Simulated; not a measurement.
The same hydrogenolysis along the group B, Ga, In.

Gas-phase electronic energies from the program, PBE0-D4/def2-TZVP geometries. CCSD(T)/CBS adds triple-zeta CCSD(T) − MP2 to the extrapolated MP2 energy (def2 sets, frozen cores). This one scheme is used for every species. Functionals use def2-TZVPP. Elements past krypton have def2 core potentials. For Ga, In, Se outer-core shells are correlated without core-valence functions, which leaves a few kJ/mol of doubt a bond. Scalar relativity is left out up to krypton. Each species was taken in one conformer, which may not be the lowest.

```tsv
reaction	CCSD(T)/CBS(def2) (eV)
`C[Se]BCl` + H₂ → `C[SeH]` + `BCl`	0.70
`C[Se][GaH][Cl]` + H₂ → `C[SeH]` + `[Cl][GaH2]`	?
`C[Se][InH][Cl]` + H₂ → `C[SeH]` + `[Cl][InH2]`	1.04
```

Fill in the missing values. (An estimate is asked.)

The program gave: `C[Se][GaH][Cl]` + H₂ → `C[SeH]` + `[Cl][GaH2]`: +1.00 eV.

Largest T1 diagnostic: 0.014, for `[Cl][InH2]`.

Wall times of runs on species here: PBE0-D4/def2-TZVP vibrational analysis (8 runs), 0.15 s to 2.7 min each. They ran on 2 to 4 threads of various AMD EPYC and Arm Neoverse processors (where recorded), plus one NVIDIA H100 GPU for one of the runs. Some shared hosts and GPUs; development build.
